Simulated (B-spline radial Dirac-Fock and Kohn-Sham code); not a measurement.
# Rn 4d3/2: cross section and angular parameters

System: atomic radon, 1s2 2s2 2p6 3s2 3p6 3d10 4s2 4p6 4d10 4f14 5s2 5p6 5d10 6s2 6p6; threshold 567.0 eV (tabulated edge). Model: Dirac-Hartree-Slater photoionisation with a Latter tail; cross sections with all multipoles, angular parameters from the dipole term and its interference with E2. Program: a radial atomic solver.

Input of the calculation (task.json; shells as n, l, electrons):

```json
{"items": [{
  "Z": 86,
  "q": 0,
  "cfg": [[1, 0, 2], [2, 0, 2], [2, 1, 6], [3, 0, 2], [3, 1, 6], [3, 2, 10], [4, 0, 2], [4, 1, 6], [4, 2, 10], [4, 3, 14], [5, 0, 2], [5, 1, 6], [5, 2, 10], [6, 0, 2], [6, 1, 6]],
  "A": 222,
  "rrms": 5.6915,
  "do": "xps",
  "hv": [80, 90.0, 100, 150, 235.0, 247.0, 300, 330.0, 350.0, 358.0, 468.0, 544.0, 673.0, 821.0, 2000, 3250.0, 3580.0, 3760.0, 4000, 6000, 6390.0, 6860.0, 7090.0, 8230.0, 8340.0, 9251.7, 9970.0, 12500.0, 13100.0],
  "edges": {"K": 98404.0, "L1": 18049.0, "L2": 17337.0, "L3": 14619.0, "M1": 4482.0, "M2": 4159.0, "M3": 3538.0, "M4": 3022.0, "M5": 2892.0, "N1": 1097.0, "N2": 929.0, "N3": 768.0, "N4": 567.0, "N5": 541.0, "N6": 238.0, "N7": 238.0, "O1": 214.0, "O2": 164.0, "O3": 127.0}
}]}
```

Command: `python xray2_run.py task.json out`

```
hν (eV)  σ (kb)       β       γ      δ
    673     216  -0.565  -0.028  0.054
    821     227  -0.170  -0.046  0.184
   2000    85.0   1.138  -0.037  0.008
   3250    31.7   1.347   0.025  0.032
   3580    25.4   1.369   0.081  0.038
   3760    22.7   1.377   0.114  0.042
   4000    19.5   1.387   0.161  0.046
   6000    6.91   1.399   0.584  0.077
   6390    5.82   1.394   0.664  0.082
   6860    4.78   1.387   0.758  0.088
   7090    4.36   1.383   0.803  0.092
   8230       ?       ?       ?      ?
   8340    2.74   1.358   1.035  0.108
 9251.7    2.02   1.338   1.190  0.120
   9970    1.61   1.321   1.304  0.130
  12500   0.805   1.260   1.656  0.163
  13100   0.694   1.246   1.730  0.171
```

**Question.** Give the values at 8230 eV.

**Answer.** σ = 2.85 kb, β = 1.361, γ = 1.015, δ = 0.107.
